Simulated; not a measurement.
The fermium ion Fm2+, configuration [Hg] 5f12 6p(1/2: 2, 3/2: 3) 7s1 (not the ground configuration). Method: Dirac Kohn-Sham, LDA (Slater exchange, Perdew-Wang correlation), spin-unpolarised, spherical densities, point nucleus; open shells fill j = l - 1/2 first; computed with a radial shooting solver on a logarithmic mesh with Libxc functionals.

Radial electron density D(r) = 4 pi r^2 rho(r):

```
   r/bohr * D(r) (the largest magnitude, 196, reaches the edge; | marks zero)
 0.002801 |                             *
 0.003857 |                                    *
  0.00527 |                                          *
 0.007199 |                                             *
 0.009835 |                                           *
  0.01344 |                                        *
   0.0185 |                                       *
  0.02528 |                                               *
  0.03454 |                                                      *
  0.04718 |                                                   *
  0.06446 |                                            *
  0.08806 |                                                   *
   0.1213 |                                                   *
   0.1657 |                                    *
   0.2263 |                                      *
   0.3092 |                                  *
   0.4224 |                 *
   0.5771 |             *
   0.7947 |          *
    1.086 |     *
    1.483 |  *
    2.026 |*
    2.768 *
    3.782 *
    5.208 *
    7.115 *
```

D(r) has 4 maxima, at r = 0.00743, 0.0371, 0.105, 0.253 bohr, and minima at 0.0160, 0.0655, 0.184 bohr, inside which lie 2.13, 10.80, 30.32 electrons.

Time and hardware: the run behind this needed 0.23 s on one thread (processor not recorded).
